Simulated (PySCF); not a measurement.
Nitrogen placed at different ring positions: biphenyl 2N. Gas-phase values, no solvent. One relaxed conformer stands for each flexible species; it need not be the lowest. Strings in code marks are SMILES.

The S1–T1 gap (TDA) from two functionals at the same geometries (B3LYP-D3(BJ)/def2-SVP), both in PySCF: PBE-D3(BJ)/def2-TZVP and TPSSh-D3(BJ)/def2-TZVP. Excitations are Tamm–Dancoff values on a coarser integration grid. The basis has no diffuse functions, so Rydberg states are missing or too high.

```csv
species,PBE-D3(BJ)/def2-TZVP (eV)
`c1ccc(-c2ccccc2)cc1` (C–C–C–C torsion 37°),1.05
`c1ccc(-c2ccncc2)nc1` (N–C–C–C torsion 1°),0.31
`c1nccc(c1)-c1ccncc1` (C–C–C–C torsion 34°),0.33
`c1c(-c2cccnc2)cncc1` (C–C–C–C torsion 37°),0.16
`c1ccc(-c2cncnc2)cc1` (C–C–C–C torsion 37°),0.21
`c1ccc(-c2ncccn2)cc1` (C–C–C–N torsion 180°),0.20
```

Task: What does TPSSh-D3(BJ)/def2-TZVP give for each?

Result: 
- `c1ccc(-c2ccccc2)cc1` (C–C–C–C torsion 37°): 1.32
- `c1ccc(-c2ccncc2)nc1` (N–C–C–C torsion 1°): 0.60
- `c1nccc(c1)-c1ccncc1` (C–C–C–C torsion 34°): 0.48
- `c1c(-c2cccnc2)cncc1` (C–C–C–C torsion 37°): 0.67
- `c1ccc(-c2cncnc2)cc1` (C–C–C–C torsion 37°): 0.55
- `c1ccc(-c2ncccn2)cc1` (C–C–C–N torsion 180°): 0.58
Over these rows, drawn at random from the members with no instability flagged (it was tested for open shells, ions and some series alone), PBE minus TPSSh-D3(BJ): mean -0.33 eV, from -0.52 eV to -0.15 eV.
